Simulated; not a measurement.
Gas-phase electronic energies from the program, PBE0-D4/def2-TZVP geometries. CCSD(T)/CBS adds triple-zeta CCSD(T) − MP2 to the extrapolated MP2 energy (def2 sets, frozen cores). DFT in def2-TZVPP. B3LYP here is the variant with VWN-RPA as its local correlation; programs differ in this. One conformer a species, not always the lowest.

Consider the redistribution: `CS[SiH2]BCl` + `N=C(N)[SiH2]N` → `CS[SiH2][SiH2]N` + `N=C(N)BCl`.

`CS[SiH2]BCl`:

Cartesian coordinates in Å:
```
C 1.133 1.247 0.935
S 0.997 -0.523 1.318
Si -0.823 -0.963 0.307
B -0.759 -0.782 -1.703
Cl 0.697 -0.335 -2.539
H 2.028 1.608 1.441
H 1.245 1.411 -0.137
H 0.270 1.796 1.311
H -1.929 -0.096 0.813
H -1.144 -2.378 0.644
H -1.715 -0.985 -2.391
```

`N=C(N)[SiH2]N`:

Cartesian coordinates in Å:
```
N -0.751 0.328 1.665
C 0.220 -0.104 0.954
N 1.259 -0.760 1.543
Si 0.260 0.117 -0.932
N -1.348 0.401 -1.448
H -1.450 0.765 1.068
H 2.093 -0.971 1.029
H 1.314 -0.751 2.549
H 0.931 -1.080 -1.523
H 1.051 1.319 -1.305
H -2.046 -0.324 -1.415
H -1.534 1.061 -2.184
```

`CS[SiH2][SiH2]N`:

Cartesian coordinates in Å:
```
C 0.569 1.153 1.792
S 1.618 1.188 0.311
Si 1.314 -0.813 -0.388
Si -0.970 -1.063 -0.859
N -1.413 0.438 -1.560
H 0.633 2.141 2.248
H -0.472 0.949 1.538
H 0.926 0.411 2.506
H 1.794 -1.800 0.621
H 2.156 -0.918 -1.609
H -1.228 -2.186 -1.803
H -1.702 -1.415 0.399
H -0.876 1.261 -1.338
H -2.349 0.656 -1.857
```

`N=C(N)BCl`:

Z-matrix (Å, degrees):
```
C
N 1 1.367
B 1 1.574 2 114.8
N 1 1.281 2 119.9 3 -179.0
H 2 1.003 1 119.7 3 -17.3
H 2 1.007 1 117.6 3 -171.3
Cl 3 1.734 1 120.0 2 -174.4
H 3 1.194 1 122.7 2 6.4
H 4 1.017 1 109.9 2 176.9
```

```tsv
level	ΔE (kcal/mol)
B3LYP	-6.8
MP2/def2-QZVPP	-7.1
```

Question: What does CCSD(T)/CBS give? (Estimate.)

Answer: Computed: -7.0 kcal/mol. The listed levels differ from it by 0.2, -0.1 kcal/mol.

Largest T1 diagnostic among the species: 0.014.

In def2-TZVPP, CCSD(T) changes the Hartree–Fock value by −1.4 kcal/mol (the triples alone add −0.3 kcal/mol) and MP2 changes it by −1.5 kcal/mol.

CCSD(T)/CBS has its own doubt, a few kJ/mol and more with outer-core shells, so smaller differences from it don't rank the levels.

Wall times of runs on species here (9 to 14 atoms): PBE0-D4/def2-TZVPP single point (4 runs), 2 to 4.1 s each on 2 to 4 threads, plus one NVIDIA H100 GPU for one of the runs; MP2/def2-QZVPP single point (4 runs), 6.5 to 31 s each on 2 to 4 threads, plus one NVIDIA H100 GPU for one of the runs; CCSD(T)/def2-TZVPP single point (4 runs), 9 s to 3.1 min each on 2 to 4 threads, plus one NVIDIA H100 GPU for one of the runs; PBE0-D4/def2-TZVP vibrational analysis, 3.1 min on 2 threads. They ran on AMD EPYC 7R13 or Arm Neoverse V1. The hosts and some GPUs were shared, so the times are rough. The program was a development build.
